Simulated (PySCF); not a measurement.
Predicted microwave data (PBE0/pcSseg-1 in PySCF (dipole) on a GFN2-xTB geometry, gas phase) for one isomer of C5H16N2Si:

| Quantity | Value |
| --- | --- |
| Rotational constants | A = 1649, B = 1490, C = 1116 MHz |
| Dipole components | \|μa\| = 0.08 D, \|μb\| = 0.50 D, \|μc\| = 0.10 D |
| Inertial defect | -192.79 u·Å² |
| κ | 0.40 |

**Question.** Which structure is it? (One computed conformer of each.)
A. `[CH3:1][N:2]([CH3:3])[NH:4][Si:5]([CH3:6])([CH3:7])[CH3:8]` with C1–N2–N4–Si5 -132°
B. `[CH3:1][CH2:2][N:3]([CH3:4])[N:5]([SiH3:6])[CH2:7][CH3:8]` with C1–C2–N3–C4 177°, C2–N3–N5–Si6 -66°, N3–N5–C7–C8 -65°
C. `[CH3:1][CH2:2][CH2:3][N:4]([CH3:5])[N:6]([CH3:7])[SiH3:8]` with C1–C2–C3–N4 -177°, C2–C3–N4–C5 174°, C3–N4–N6–C7 -71°
D. `[CH3:1][CH2:2][N:3]([CH2:4][CH3:5])[N:6]([CH3:7])[SiH3:8]` with C1–C2–N3–C4 -172°, C2–N3–C4–C5 173°, C2–N3–N6–C7 -112°
E. `[CH3:1][CH2:2][CH2:3][N:4]([CH2:5][CH3:6])[NH:7][SiH3:8]` with C1–C2–C3–N4 -59°, C2–C3–N4–C5 159°, C3–N4–C5–C6 62°, C3–N4–N7–Si8 113°

**Answer.** D. It is CCN(CC)N(C)[SiH3], an asymmetric top, point group C1. The candidates at the same level (rigid rotor, commonest isotopes):

```
           SMILES  A (MHz)  B (MHz)  C (MHz)  μa (D)  μb (D)  μc (D)  Δ (u·Å²)  point group           rotor
CCN(CC)N(C)[SiH3]     1649     1490     1116    0.08    0.50    0.10   -192.79           C1  asymmetric top
CN(C)N[Si](C)(C)C     2289     1035    956.4    0.75    0.40    0.82   -180.59           C1  asymmetric top
  CCCN(CC)N[SiH3]     1608     1379    858.8    1.04    0.69    0.81    -92.32           C1  asymmetric top
CCN(C)N([SiH3])CC     1579     1476     1194    0.25    0.27    0.50   -239.06           C1  asymmetric top
CCCN(C)N(C)[SiH3]     2208     1026    892.8    0.35    0.99    0.81   -155.35           C1  asymmetric top
```

`CCCN(C)N(C)[SiH3]` has A 34 % too high; `CN(C)N[Si](C)(C)C` has A 39 % too high; `CCCN(CC)N[SiH3]` has C 23 % too low; `CCN(C)N([SiH3])CC` has C 7 % too high. No structure here is proved a minimum.

Time and hardware: 5 timed runs behind this (PBE0/pcSseg-1 NMR shielding; inputs of 24 atoms) took 43 to 84 s of wall time each (median 49 s), on one thread of Arm Neoverse V1 or Intel Xeon Platinum 8488C (where recorded). Some hosts were shared with other jobs.
